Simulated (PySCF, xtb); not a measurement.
C2H2BF2N, SMILES FB1C=N[C@H]1F.

Harmonic wavenumbers (cm⁻¹) from xtb 6.7.1 with GFN2-xTB at its own minimum, in rising order: 166, 224, 311, 404, 546, 682, 828, 864, 968, 976, 1071, 1110, 1158, 1266, 1376, 1587, 2955, 3114.

Question: What does PBE0-D3(BJ)/def2-SVP (PySCF 2.14.0) give at its own minimum? (The exact figures need the calculation; the answer reports its results.)

Answer: 140, 208, 383, 493, 602, 681, 832, 920, 982, 1032, 1149, 1225, 1271, 1371, 1515, 1602, 3120, 3207. Paired by order, the mean absolute difference is 67 cm⁻¹ and the zero-point energies are 28.0 and 29.6 kcal/mol.
